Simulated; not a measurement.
Relaxations of different proposals for one formula. C3H2O, drawn as O=C1C=C1. Multiplicity 1 throughout.

Start A:

```xyz
6

O      2.1627     0.0000     0.0000
C      0.7574     0.0000     0.0000
C     -0.4597     0.7027     0.0000
C     -0.4597    -0.7026     0.0000
H     -1.0003     1.6391     0.0000
H     -1.0003    -1.6391     0.0000
```
Charge 0, spin multiplicity 1.

Method: PBE-D3(BJ)/def2-TZVP, restricted.

|  | start | first stationary point | final structure | point group | ΔE (kcal/mol) |
|---|---|---|---|---|---|
| A | flat, all ring bonds of one length | minimum | same bonds | C2v | 0.0 |
| B | flat, all ring bonds of one length, slightly longer | minimum | same bonds | C2v | 0.0 |
| C | flat start with 0.12 A of noise | minimum | same bonds | C2v | 0.0 |
| D | flat start with 0.03 A of noise | minimum | same bonds | C2v | 0.0 |
| E | force-field geometry of the drawing | minimum | same bonds | C2v | 0.0 |

ΔE is the electronic energy of the final structure above the lowest one found. Bonds are judged by distance (1.2 times the sum of covalent radii, 1.32 for bridging hydrogen, 1.5 where pieces are held stiffly; atoms across a flat four-ring of two O, N, S or halogen bridges, and doubly bridged s-block atoms, are not joined). A few starts can't show that the lowest structure is among them.
